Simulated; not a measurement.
The platinum ion Pt3+, configuration [Xe] 4f14 5d7. Calculated with a radial shooting solver on a logarithmic mesh with Libxc functionals: Dirac Kohn-Sham, OLYP, spin-unpolarised, spherical densities, point nucleus; open shells fill j = l - 1/2 first.

Normalised radial functions P(r) = r R(r) (large component), r in bohr:

| r | 5p1/2 | 5d5/2 | 6p1/2 |
|---|---|---|---|
| 0.0008696 | 0.0077 | 0.0000 | 0.0026 |
| 0.001012 | 0.0089 | 0.0000 | 0.0031 |
| 0.001179 | 0.0104 | 0.0000 | 0.0036 |
| 0.001372 | 0.0122 | 0.0000 | 0.0042 |
| 0.001584 | 0.0143 | 0.0000 | 0.0049 |
| 0.001845 | 0.0169 | 0.0000 | 0.0058 |
| 0.002147 | 0.0200 | 0.0000 | 0.0069 |
| 0.0025 | 0.0238 | 0.0001 | 0.0082 |
| 0.00291 | 0.0284 | 0.0001 | 0.0098 |
| 0.003388 | 0.0340 | 0.0002 | 0.0117 |
| 0.003944 | 0.0408 | 0.0002 | 0.0141 |
| 0.004592 | 0.0491 | 0.0004 | 0.0169 |
| 0.005345 | 0.0590 | 0.0006 | 0.0204 |
| 0.006223 | 0.0710 | 0.0009 | 0.0245 |
| 0.007187 | 0.0846 | 0.0013 | 0.0292 |
| 0.008367 | 0.1014 | 0.0020 | 0.0350 |
| 0.00974 | 0.1210 | 0.0030 | 0.0418 |
| 0.01134 | 0.1436 | 0.0045 | 0.0496 |
| 0.0132 | 0.1690 | 0.0067 | 0.0584 |
| 0.01537 | 0.1967 | 0.0099 | 0.0679 |
| 0.01789 | 0.2255 | 0.0146 | 0.0779 |
| 0.02083 | 0.2537 | 0.0212 | 0.0876 |
| 0.02425 | 0.2786 | 0.0304 | 0.0961 |
| 0.02823 | 0.2962 | 0.0431 | 0.1022 |
| 0.03286 | 0.3017 | 0.0601 | 0.1040 |
| 0.03795 | 0.2905 | 0.0809 | 0.1001 |
| 0.04418 | 0.2558 | 0.1084 | 0.0881 |
| 0.05143 | 0.1929 | 0.1417 | 0.0663 |
| 0.05987 | 0.1000 | 0.1796 | 0.0341 |
| 0.0697 | -0.0196 | 0.2195 | -0.0073 |
| 0.08115 | -0.1551 | 0.2567 | -0.0541 |
| 0.09447 | -0.2869 | 0.2840 | -0.0995 |
| 0.11 | -0.3877 | 0.2923 | -0.1339 |
| 0.128 | -0.4266 | 0.2717 | -0.1467 |
| 0.149 | -0.3771 | 0.2138 | -0.1287 |
| 0.1721 | -0.2389 | 0.1216 | -0.0799 |
| 0.2004 | -0.0110 | -0.0100 | -0.0003 |
| 0.2333 | 0.2565 | -0.1609 | 0.0922 |
| 0.2716 | 0.4928 | -0.3039 | 0.1721 |
| 0.3162 | 0.6198 | -0.4058 | 0.2117 |
| 0.3681 | 0.5790 | -0.4351 | 0.1904 |
| 0.4285 | 0.3562 | -0.3728 | 0.1046 |
| 0.4988 | -0.0085 | -0.2184 | -0.0288 |
| 0.5807 | -0.4317 | 0.0079 | -0.1751 |
| 0.676 | -0.8140 | 0.2702 | -0.2922 |
| 0.787 | -1.0722 | 0.5257 | -0.3427 |
| 0.9089 | -1.1624 | 0.7249 | -0.3092 |
| 1.058 | -1.0983 | 0.8613 | -0.1876 |
| 1.232 | -0.9147 | 0.9091 | 0.0019 |
| 1.434 | -0.6762 | 0.8722 | 0.2227 |
| 1.669 | -0.4433 | 0.7680 | 0.4322 |
| 1.944 | -0.2558 | 0.6220 | 0.5920 |
| 2.263 | -0.1286 | 0.4634 | 0.6780 |
| 2.634 | -0.0557 | 0.3178 | 0.6856 |
| 3.066 | -0.0205 | 0.1998 | 0.6232 |
| 3.57 | -0.0062 | 0.1130 | 0.5036 |
| 4.123 | -0.0016 | 0.0578 | 0.3600 |
| 4.799 | -0.0003 | 0.0241 | 0.2152 |
| 5.587 | 0.0000 | 0.0083 | 0.1082 |
| 6.505 | 0.0000 | 0.0023 | 0.0451 |
| 7.572 | 0.0000 | 0.0005 | 0.0152 |
| 8.815 | 0.0000 | 0.0001 | 0.0040 |

5p1/2: eigenvalue -101.92 eV, 3 radial nodes at r = 0.0681, 0.202, 0.497 bohr, <r> = 1.03 bohr, 90 % of the charge inside 1.49 bohr. 5d5/2: eigenvalue -37.970 eV, 2 radial nodes at r = 0.198, 0.578 bohr, <r> = 1.50 bohr, 90 % of the charge inside 2.27 bohr. 6p1/2 (empty): eigenvalue -24.594 eV, 4 radial nodes at r = 0.0680, 0.200, 0.484, 1.23 bohr, <r> = 2.78 bohr, 90 % of the charge inside 3.99 bohr.

Time and hardware: the run behind this took 0.26 s (wall time) on one thread (processor not recorded).
